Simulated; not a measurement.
Cf19+, 79 electrons, occupied as [Xe] 4f14 5d10 6s1 (the NIST ground configuration).

Method: scalar-relativistic Kohn-Sham, PBEsol, spin-polarised, spherical densities, finite nucleus; open shells are filled with parallel spins first (spin-orbit coupling, left out, can overturn this in heavy ions); Fermi nuclear charge, rms radius 5.84 fm (estimated from 0.836 A^(1/3) + 0.57 fm); computed with a radial shooting solver on a logarithmic mesh with Libxc functionals.

Energy parts (hartree):
| part | energy |
|---|---|
| total | -32794.4151 |
| kinetic | 39660.0785 |
| electron-nucleus | -82823.8764 |
| Hartree | 10875.4090 |
| exchange-correlation | -506.0262 |

Orbitals (lengths in bohr, moments of r in powers of bohr; r(max) is where P^2 peaks; r(90%) holds 90 % of the orbital's charge):
[
 {"orbital": "1s up", "occ.": "1", "eigenvalue (hartree)": "-4992.491", "r(90%)": "0.0231", "r(max)": "0.007215"},
 {"orbital": "1s down", "occ.": "1", "eigenvalue (hartree)": "-4992.485", "r(90%)": "0.0231", "r(max)": "0.007215"},
 {"orbital": "2s up", "occ.": "1", "eigenvalue (hartree)": "-969.0529", "r(90%)": "0.0815", "r(max)": "0.04371"},
 {"orbital": "2s down", "occ.": "1", "eigenvalue (hartree)": "-969.0497", "r(90%)": "0.0815", "r(max)": "0.04371"},
 {"orbital": "2p up", "occ.": "3", "eigenvalue (hartree)": "-789.1671", "r(90%)": "0.0809", "r(max)": "0.03807"},
 {"orbital": "2p down", "occ.": "3", "eigenvalue (hartree)": "-789.1641", "r(90%)": "0.0809", "r(max)": "0.03807"},
 {"orbital": "3s up", "occ.": "1", "eigenvalue (hartree)": "-260.7718", "r(90%)": "0.198", "r(max)": "0.1243"},
 {"orbital": "3s down", "occ.": "1", "eigenvalue (hartree)": "-260.7686", "r(90%)": "0.198", "r(max)": "0.1243"},
 {"orbital": "3p up", "occ.": "3", "eigenvalue (hartree)": "-211.5486", "r(90%)": "0.210", "r(max)": "0.1286"},
 {"orbital": "3p down", "occ.": "3", "eigenvalue (hartree)": "-211.5455", "r(90%)": "0.210", "r(max)": "0.1286"},
 {"orbital": "3d up", "occ.": "5", "eigenvalue (hartree)": "-172.8405", "r(90%)": "0.198", "r(max)": "0.1055"},
 {"orbital": "3d down", "occ.": "5", "eigenvalue (hartree)": "-172.8374", "r(90%)": "0.198", "r(max)": "0.1055"},
 {"orbital": "4s up", "occ.": "1", "eigenvalue (hartree)": "-79.67862", "r(90%)": "0.412", "r(max)": "0.2756"},
 {"orbital": "4s down", "occ.": "1", "eigenvalue (hartree)": "-79.67395", "r(90%)": "0.412", "r(max)": "0.2756"},
 {"orbital": "4p up", "occ.": "3", "eigenvalue (hartree)": "-63.59841", "r(90%)": "0.452", "r(max)": "0.2975"},
 {"orbital": "4p down", "occ.": "3", "eigenvalue (hartree)": "-63.59321", "r(90%)": "0.452", "r(max)": "0.2975"},
 {"orbital": "4d up", "occ.": "5", "eigenvalue (hartree)": "-48.84720", "r(90%)": "0.477", "r(max)": "0.2998"},
 {"orbital": "4d down", "occ.": "5", "eigenvalue (hartree)": "-48.84150", "r(90%)": "0.477", "r(max)": "0.2998"},
 {"orbital": "4f up", "occ.": "7", "eigenvalue (hartree)": "-33.78299", "r(90%)": "0.481", "r(max)": "0.2566"},
 {"orbital": "4f down", "occ.": "7", "eigenvalue (hartree)": "-33.77738", "r(90%)": "0.481", "r(max)": "0.2566"},
 {"orbital": "5s up", "occ.": "1", "eigenvalue (hartree)": "-29.10388", "r(90%)": "0.813", "r(max)": "0.5593"},
 {"orbital": "5s down", "occ.": "1", "eigenvalue (hartree)": "-29.09258", "r(90%)": "0.813", "r(max)": "0.5594"},
 {"orbital": "5p up", "occ.": "3", "eigenvalue (hartree)": "-23.79258", "r(90%)": "0.911", "r(max)": "0.6211"},
 {"orbital": "5p down", "occ.": "3", "eigenvalue (hartree)": "-23.77696", "r(90%)": "0.910", "r(max)": "0.6210"},
 {"orbital": "5d up", "occ.": "5", "eigenvalue (hartree)": "-18.51200", "r(90%)": "1.03", "r(max)": "0.6830"},
 {"orbital": "5d down", "occ.": "5", "eigenvalue (hartree)": "-18.48671", "r(90%)": "1.03", "r(max)": "0.6824"},
 {"orbital": "6s up", "occ.": "1", "eigenvalue (hartree)": "-14.19627", "r(90%)": "1.47", "r(max)": "1.059"},
 {"orbital": "6s down", "occ.": "0", "eigenvalue (hartree)": "-14.12096", "r(90%)": "1.47", "r(max)": "1.058"},
 {"orbital": "6p up", "occ.": "0", "eigenvalue (hartree)": "-12.20326", "r(90%)": "1.64", "r(max)": "1.184"},
 {"orbital": "6p down", "occ.": "0", "eigenvalue (hartree)": "-12.12812", "r(90%)": "1.64", "r(max)": "1.184"},
 {"orbital": "7s up", "occ.": "0", "eigenvalue (hartree)": "-8.53108", "r(90%)": "2.34", "r(max)": "1.787"}
]

The highest occupied level is 6s up at -386.30 eV. For comparison, the ionisation energy in NIST's Atomic Spectra Database is 390 eV (theoretical). In exact Kohn-Sham theory the highest level is minus the ionisation energy, but local and semilocal functionals leave it too shallow, through self-interaction and a potential that decays too fast; potentials with the right tail come closer. The electron density at the nucleus is 1.148e+07 e/bohr^3 (large components only). Summed over all electrons, <r^2> = 14.69 bohr^2, which gives a Langevin (diamagnetic) susceptibility term of -11.6 x 10^-6 cm^3/mol.

Time and hardware: the calculation behind this took 0.28 s of wall time on one thread (processor not recorded).
